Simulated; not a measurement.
Reactions of C2H8ClNSi, SMILES `C[SiH](Cl)CN`.

Program: an electronic-structure code. Geometries: PBE0-D4/def2-TZVP. ΔE: electronic, gas phase. CCSD(T)/CBS adds triple-zeta CCSD(T) − MP2 to the extrapolated MP2 energy (def2 sets, frozen cores). This one scheme is used for every species, atoms too. Functionals use def2-TZVPP. No spin–orbit coupling; open shells (•) take unrestricted orbitals. Spin–orbit coupling would lower the free atoms: a little for C, Cl, Si. For Br outer-core shells are correlated without core-valence functions, so the limit isn't a true one: a few kJ/mol of doubt a bond, and 10 to 20 or more in all where bonds break to atoms. Scalar relativity is left out up to krypton. Each species was taken in one conformer, which may not be the lowest.

```csv
reaction,ωB97X-V (kJ/mol)
`C[SiH](Cl)CN` → `CC(Cl)[SiH2]N`,76
`C[SiH](Cl)CN` → `[CH2]N`• + `C[SiH]Cl`•,345
`C[SiH](Cl)CN` → 2 C• + Cl• + 8 H• + N• + Si•,4680
`C[SiH](Cl)CN` + HCl → `C[SiH](Cl)CCl` + NH₃,-19
`C[SiH](Cl)CN` → `[CH2]` (triplet) + `NC[SiH2]Cl`,495
`C[SiH](Cl)CN` → `C[Si]Cl` + CH₃NH₂,200
`C[SiH](Cl)CN` + H–F → `C[SiH](F)CN` + HCl,-37
`C[SiH](Cl)CN` + HBr → `C[SiH](Cl)Br` + CH₃NH₂,-101
`C[SiH](Cl)CN` + CH₃OH → `CO[SiH](C)Cl` + CH₃NH₂,-112
`C[SiH](Cl)CN` + `N=C[SiH3]` → `NC/N=C/[SiH3]` + `C[SiH2]Cl`,33
```

(1) Give the CCSD(T)/CBS values in the same order. (An estimate is asked.)

Largest T1 diagnostic: 0.016, for `[CH2]N`•.

Answers

(1) Computed: 73, 350, 4661, -23, 486, 188, -32, -104, -113, 34 kJ/mol.

Wall times of runs on species here (2 to 13 atoms): PBE0-D4/def2-TZVPP single point (20 runs), 0.15 to 4.4 s each; PBE0-D4/def2-TZVP vibrational analysis (15 runs), 1.2 s to 2 min each. They ran on 2 to 4 threads of various AMD EPYC, Arm Neoverse and Intel Xeon processors (where recorded). Some hosts were shared with other jobs. The program was a development build.
